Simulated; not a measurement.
Basis-set extrapolation for `BOC[SiH3]` (PBE0-D4/def2-TZVP geometry, frozen core). Multiplicity 1, RHF reference.

```tsv
	def2-TZVPP	def2-QZVPP
HF	-430.506749	-430.522918
MP2 correlation	-0.641102	-0.686790
CCSD(T) correlation	-0.713995	not run
```

Energies in hartree. Use E(X) = E(∞) + A·exp(−7.88·√X) for Hartree–Fock and E(X) = E(∞) + B·X^(−2.97) for correlation, with X = 3 and 4, and add CCSD(T) minus MP2 of the smaller set to the MP2 limit.

Task: What is the CCSD(T) energy at the basis-set limit?

Result: HF limit: -430.522918 + (-0.016169) × 0.13774 = -430.52515. MP2 limit: -0.686790 + (-0.045688) × 0.74074 = -0.72063. Higher-order term: -0.713995 − (-0.641102) = -0.07289. Total: -431.31867 hartree, 257.1 kJ/mol below CCSD(T)/def2-TZVPP.

Wall-clock time of a run on this molecule: CCSD(T)/def2-TZVPP single point, 7.7 min. It ran on 2 threads of Arm Neoverse V1. Shared host; development build.
